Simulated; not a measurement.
Results of a calculation; reference values are marked as such.
All-electron atom: Bh+ in [Rn] 5f14 6d4 7s2 (the NIST ground configuration). Level of theory: non-relativistic Kohn-Sham, r2SCAN, spin-polarised, spherical densities, point nucleus; open shells are filled with parallel spins first (spin-orbit coupling, left out, can overturn this in heavy ions); meta-GGA in the generalised Kohn-Sham scheme; relativity is left out, which matters for an element this heavy (a radial shooting solver on a logarithmic mesh with Libxc functionals).

Unscreened Slater integrals over Kohn-Sham orbitals (eV). They are taken over the spin-up orbitals.

| integral | value |
|---|---|
| F0(7s,7s) | 7.5796 |
| F0(7s,6d) | 8.9410 |
| G2(7s,6d) | 1.8120 |
| F0(7s,6p) | 9.3394 |
| G1(7s,6p) | 0.65924 |
| F0(7s,5f) | 9.8306 |
| G3(7s,5f) | 0.33840 |
| F0(6d,6d) | 12.862 |
| F2(6d,6d) | 6.8632 |
| F4(6d,6d) | 4.5920 |
| F0(6d,6p) | 14.479 |
| F2(6d,6p) | 7.3936 |
| G1(6d,6p) | 8.8561 |
| G3(6d,6p) | 5.5483 |
| F0(6d,5f) | 16.157 |
| F2(6d,5f) | 4.5977 |
| F4(6d,5f) | 2.2437 |
| G1(6d,5f) | 1.5382 |
| G3(6d,5f) | 1.3840 |
| G5(6d,5f) | 1.1145 |
| F0(6p,6p) | 17.074 |
| F2(6p,6p) | 9.3990 |
| F0(6p,5f) | 20.412 |
| F2(6p,5f) | 7.5307 |
| G2(6p,5f) | 3.1605 |
| G4(6p,5f) | 2.5785 |
| F0(5f,5f) | 31.172 |
| F2(5f,5f) | 15.862 |
| F4(5f,5f) | 10.547 |
| F6(5f,5f) | 7.8259 |

Derived for the open shells (J is the average intra-shell exchange parameter used in DFT+U). 6d: Racah B = F2/49 - 5 F4/441 = 0.08800 eV, C = 35 F4/441 = 0.3644 eV, C/B = 4.14, F4/F2 = 0.669, J = (F2 + F4)/14 = 0.8182 eV.

The calculation behind this took 0.46 s of wall time on one thread (processor not recorded).
